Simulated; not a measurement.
A first, cheap relaxation of C2H4ClFSSi, SMILES `CC(=S)[SiH](F)Cl`.

```yaml
crystal:
  periodic: [false, false, false]
  atoms:
    - {symbol: C, position_ang: [-0.369600, -1.228100, 0.790000]}
    - {symbol: C, position_ang: [0.622900, -0.243500, 0.248000]}
    - {symbol: S, position_ang: [2.191600, -0.318600, 0.726000]}
    - {symbol: Si, position_ang: [0.188000, 1.123700, -0.942800]}
    - {symbol: F, position_ang: [-0.826900, 0.468500, -2.090400]}
    - {symbol: Cl, position_ang: [-0.973600, 2.549700, 0.066400]}
    - {symbol: H, position_ang: [0.051300, -2.126800, 1.110400]}
    - {symbol: H, position_ang: [-1.124800, -1.391200, 0.002300]}
    - {symbol: H, position_ang: [-0.921200, -0.703700, 1.673600]}
    - {symbol: H, position_ang: [1.245500, 1.818900, -1.580600]}
basis:
  gaussian: {orbitals: def2-SVP}
hamiltonian: {xc: pbe, dispersion: d4}
relax: {f_tol: 0.03, max_steps: 200}
```

```sh
$ dft run in.yaml --threads 4 --pin off --events-out ev --progress --plain --max-ram 10444MiB
```

Shortened log:

```
Functional definition: PBE
mean field -36061.19550134 eV, -1325.2244915182 hartree, gradient 5.4e-5 eV, S^2 0.000000; 0 other end points of the search recorded, 0 dependent functions left out
relax step   1: F+E_penalty+E_count = -36061.49891990 eV  Δ(F+E_penalty+E_count) = +0.000e0 eV  max|allowed force component| = 3.228e0 eV/Å  Δτ_max = 0.0000 Å  (30 SCF iters, accepted)
mean field -36061.42865047 eV, -1325.2330595904 hartree, gradient 7.5e-6 eV, S^2 0.000000; 0 other end points of the search recorded, 0 dependent functions left out
relax step   2: F+E_penalty+E_count = -36061.73279739 eV  Δ(F+E_penalty+E_count) = -2.339e-1 eV  max|allowed force component| = 8.494e-1 eV/Å  Δτ_max = 0.0780 Å  (32 SCF iters, accepted)
mean field -36061.45718740 eV, -1325.2341083035 hartree, gradient 2.6e-5 eV, S^2 0.000000; 0 other end points of the search recorded, 0 dependent functions left out
relax step   3: F+E_penalty+E_count = -36061.76142671 eV  Δ(F+E_penalty+E_count) = -2.863e-2 eV  max|allowed force component| = 3.234e-1 eV/Å  Δτ_max = 0.0877 Å  (30 SCF iters, accepted)
mean field -36061.46362435 eV, -1325.2343448568 hartree, gradient 2.1e-5 eV, S^2 0.000000; 0 other end points of the search recorded, 0 dependent functions left out
relax step   4: F+E_penalty+E_count = -36061.76819521 eV  Δ(F+E_penalty+E_count) = -6.769e-3 eV  max|allowed force component| = 1.406e-1 eV/Å  Δτ_max = 0.0494 Å  (31 SCF iters, accepted)
mean field -36061.46813495 eV, -1325.2345106184 hartree, gradient 2.3e-5 eV, S^2 0.000000; 0 other end points of the search recorded, 0 dependent functions left out
relax step   5: F+E_penalty+E_count = -36061.77301451 eV  Δ(F+E_penalty+E_count) = -4.819e-3 eV  max|allowed force component| = 1.252e-1 eV/Å  Δτ_max = 0.1005 Å  (30 SCF iters, accepted)
mean field -36061.46972408 eV, -1325.2345690178 hartree, gradient 2.1e-5 eV, S^2 0.000000; 0 other end points of the search recorded, 0 dependent functions left out
relax step   6: F+E_penalty+E_count = -36061.77486269 eV  Δ(F+E_penalty+E_count) = -1.848e-3 eV  max|allowed force component| = 1.266e-1 eV/Å  Δτ_max = 0.0463 Å  (31 SCF iters, accepted)
mean field -36061.47152268 eV, -1325.2346351152 hartree, gradient 2.1e-5 eV, S^2 0.000000; 0 other end points of the search recorded, 0 dependent functions left out
relax step   7: F+E_penalty+E_count = -36061.77660135 eV  Δ(F+E_penalty+E_count) = -1.739e-3 eV  max|allowed force component| = 6.188e-2 eV/Å  Δτ_max = 0.0520 Å  (31 SCF iters, accepted)
mean field -36061.47189342 eV, -1325.2346487398 hartree, gradient 2.0e-5 eV, S^2 0.000000; 0 other end points of the search recorded, 0 dependent functions left out
relax step   8: F+E_penalty+E_count = -36061.77699366 eV  Δ(F+E_penalty+E_count) = -3.923e-4 eV  max|allowed force component| = 2.515e-2 eV/Å  Δτ_max = 0.0126 Å  (32 SCF iters, accepted)
mean field -36061.47189342 eV, -1325.2346487398 hartree, gradient 2.1e-5 eV, S^2 0.000000; 1 other end points of the search recorded, 0 dependent functions left out
Total energy: -36061.77702489 eV, -1325.2458621143 hartree
Atom 0 at    -0.389367    -1.200618     0.778177 Å, force    -0.025149     0.010003     0.007376 eV/Å
Atom 1 at     0.648394    -0.274667     0.229062 Å, force     0.008444    -0.006887     0.005828 eV/Å
Atom 2 at     2.252843    -0.338044     0.580371 Å, force    -0.008534    -0.000446    -0.003479 eV/Å
Atom 3 at     0.134440     1.139812    -0.913983 Å, force    -0.016797    -0.001516    -0.011623 eV/Å
Atom 4 at    -0.907272     0.571966    -2.045636 Å, force     0.012028     0.004049     0.009882 eV/Å
Atom 5 at    -0.897732     2.522945     0.239710 Å, force     0.003273     0.001567    -0.000045 eV/Å
Atom 6 at     0.051041    -1.977740     1.432053 Å, force    -0.002129    -0.000175    -0.007622 eV/Å
Atom 7 at    -0.958309    -1.672577    -0.054044 Å, force     0.017669     0.005136     0.011059 eV/Å
Atom 8 at    -1.139851    -0.609460     1.351119 Å, force     0.011295    -0.011961    -0.009644 eV/Å
Atom 9 at     1.289014     1.787284    -1.593929 Å, force    -0.000100     0.000229    -0.001731 eV/Å
Dipole moment:    -0.094597    -0.198124     0.084369 e Å
```

It took 83 s on 4 threads of a server CPU on a shared host, with 0.2 GiB of host memory at the peak.
